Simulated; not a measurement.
Reactions of C₄H₈O (`CC1CCO1`).

Calculated with an electronic-structure code (gas phase, PBE0-D4/def2-TZVP geometries, no zero-point term in ΔE). CBS: MP2 limit from def2 TZ/QZ plus the TZ coupled-cluster correction, frozen cores. Functionals use def2-TZVPP. For Ga outer-core shells are correlated without core-valence functions, which leaves a few kJ/mol of doubt a bond. Scalar relativity is left out up to krypton. Each species was taken in one conformer, which may not be the lowest.

| reaction | CCSD(T)/CBS(def2) (eV) |
| --- | --- |
| `CC1CCO1` → `CCCC=O` | ? |
| `CC1CCO1` → `C=COCC` | -0.15 |
| `CC1CCO1` + `C[NH][GaH2]` → `C[N](C)[GaH2]` + `C1COC1` | 0.50 |
| `CC1CCO1` → `OCC1CC1` | -0.04 |

Fill in the missing values. (Best estimate.)

The calculation gave: `CC1CCO1` → `CCCC=O`: -0.82 eV.

Largest T1 diagnostic: 0.015, for `C[N](C)[GaH2]`.

Wall times of runs on species here: CCSD(T)/def2-TZVPP single point (7 runs), 44 s to 3.4 min each. They ran on 4 threads of various Arm Neoverse and Intel Xeon processors. Shared hosts; development build.
